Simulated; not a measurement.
Results of a calculation; reference values are marked as such.
All-electron atom: Be+ in 2s1 3d2 (not the ground configuration). Level of theory: scalar-relativistic Kohn-Sham, exchange-only r2SCAN, spin-polarised, spherical densities, finite nucleus; open shells are filled with parallel spins first; meta-GGA in the generalised Kohn-Sham scheme; Fermi nuclear charge, rms radius 2.519 fm (a radial shooting solver on a logarithmic mesh with Libxc functionals).

X-ray form factor f0, the Fourier transform of the density (f0(0) = 3):

sin(theta)/lambda (1/angstrom),f0 (electrons)
0.05,2.427
0.1,1.420
0.15,0.747
0.2,0.410
0.25,0.227
0.3,0.113
0.4,0.000
0.5,-0.019
0.6,-0.003
0.8,0.030
1,0.037
1.25,0.029
1.5,0.021
2,0.010

Run time: the run behind this took 0.16 s of wall time on one thread (processor not recorded).
